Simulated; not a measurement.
Reaction (hydrogenolysis of a Ge–C bond): `[CH3][GeH]([CH3])[CH3]` + H₂ → `[CH3][GeH2][CH3]` + CH₄

Gas-phase electronic energies from the program, PBE0-D4/def2-TZVP geometries. CCSD(T)/CBS is the MP2 limit (def2-TZVPP, def2-QZVPP) plus CCSD(T) − MP2 in def2-TZVPP, frozen cores. This one scheme is used for every species. For Ge outer-core shells are correlated without core-valence functions, which leaves a few kJ/mol of doubt a bond. Scalar relativity is left out up to krypton.

```tsv
species	CCSD/CBS(def2) energy (Eh)
`[CH3][GeH]([CH3])[CH3]`	-2196.28167
H₂	-1.17544
`[CH3][GeH2][CH3]`	-2157.01626
CH₄	-40.45584
```

(1) Work out ΔE.

Largest T1 diagnostic among the species: 0.010.

## Answers

(1) ΔE = (-2157.01626) + (-40.45584) − (-2196.28167) − (-1.17544) = -0.01499 Eh = -9.4 kcal/mol. CCSD(T)/CBS gives -8.4 kcal/mol.

At CCSD(T), def2-SVP lies −3.6 kcal/mol from the extrapolated value and def2-TZVPP +0.1 kcal/mol. Leaving LDA and LC-ωPBE aside and taking each functional with its dispersion term where it has one, the values, not all of them listed here, spread over 3.9 kcal/mol, from B97M-V to revPBE-D4. LDA lies +0.8 kcal/mol from PBE without D4. In def2-TZVPP, CCSD(T) changes the Hartree–Fock value by +6.0 kcal/mol (the triples alone add +1.0 kcal/mol) and MP2 changes it by +7.4 kcal/mol.

Wall times of runs on species here (2 to 14 atoms): revPBE-D4/def2-TZVPP single point (4 runs), 0.1 to 3.5 s each; PBE0-D4/def2-TZVP vibrational analysis (4 runs), 0.15 s to 4.2 min each. They ran on 2 to 4 threads of Intel Xeon Platinum 8488C (where recorded). Some hosts were shared, and the program was a development build.
